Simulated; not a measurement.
The numbers below are computed, except where a source is named.
Species: Po LXXXII. Configuration: [He] 2s1. Code: a radial shooting solver on a logarithmic mesh with Libxc functionals. Model: scalar-relativistic Kohn-Sham, PBEsol, spin-polarised, spherical densities, finite nucleus; open shells are filled with parallel spins first (spin-orbit coupling, left out, can overturn this in heavy ions); Fermi nuclear charge, rms radius 5.5628 fm.

Local quantities along the radius. ELF = 1/(1 + alpha^2) is the electron localisation function; alpha = (tau - tau_W)/tau_unif compares the Pauli kinetic energy density with that of the uniform gas (summed over spins). tau is taken from the large components.

```
   r/bohr * ELF (the largest magnitude, 1, reaches the edge; | marks zero)
0.0009499 |                                                      *
 0.001151 |                                                      *
 0.001384 |                                                      *
 0.001663 |                                                      *
 0.002015 |                                                      *
 0.002422 |                                                      *
 0.002911 |                                                      *
 0.003528 |                                                      *
  0.00424 |                                                      *
 0.005097 |                                                      *
 0.006176 |                                                      *
 0.007423 |                                                      *
 0.008923 |                                                      *
  0.01081 |                                                      *
    0.013 |                                                      *
  0.01562 |                                                     *
  0.01893 |                                                  *
  0.02275 |                                  *
  0.02735 |            *
  0.03314 |       *
  0.03983 |                 *
  0.04788 |                                            *
  0.05801 |                                                     *
  0.06973 |                                                      *
  0.08382 |                                                      *
   0.1016 |                                                      *
   0.1221 |                                                      *
   0.1467 |                                                      *
   0.1778 |                                                      *
   0.2137 |                                                      *
```

On this mesh the ELF has minima near r = 0.033 bohr, which separate the shells.

The calculation behind this took 0.06 s (wall time) on one thread (processor not recorded).
